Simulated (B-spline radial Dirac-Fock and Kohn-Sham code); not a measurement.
Model: Dirac-Fock energy differences between relaxed states, corrected for Breit and QED terms. Program: an atomic code on a B-spline grid. Free neutral atoms.

Q: Order these X-ray lines by photon energy, lowest first.
A. Cm Mγ
B. I Lα2
C. Sc Kα1
D. Zr Lγ2
E. Cd Lα2
F. Xe Lγ3

A: D (2507.7 eV), E (3127.8 eV), B (3927.0 eV), A (3976.0 eV), C (4089.5 eV), F (5302.1 eV).

Q: Order these X-ray lines by photon energy, lowest first.
A. Po Kβ3
B. Tb Kα1
C. W Kβ2'
D. Pb Kβ2''
E. Pt Kα1
F. Hf Kβ3

A: B (44479.8 eV), F (62971.7 eV), E (66826.4 eV), C (69090.4 eV), D (87229.4 eV), A (89245.0 eV).

Q: Order these X-ray lines by photon energy, lowest first.
A. Pm Lβ7
B. V Kα1
C. Mn Kα2
D. Ti Kβ3
E. Ac Mγ
F. Ag Lβ2

A: E (3277.2 eV), F (3349.0 eV), D (4930.7 eV), B (4950.7 eV), C (5886.5 eV), A (6414.5 eV).

Q: Order these X-ray lines by photon energy, lowest first.
A. Bk Mβ
B. Ta Lβ4
C. Ce Lγ1
D. Yb Lα2
E. Sm Lη
F. Pr Lγ5

A: A (3842.5 eV), E (5583.3 eV), C (6052.6 eV), F (6127.6 eV), D (7368.1 eV), B (9216.1 eV).

Values without a named source are computed, but for edge energies of neutral atoms, which are taken from tables.
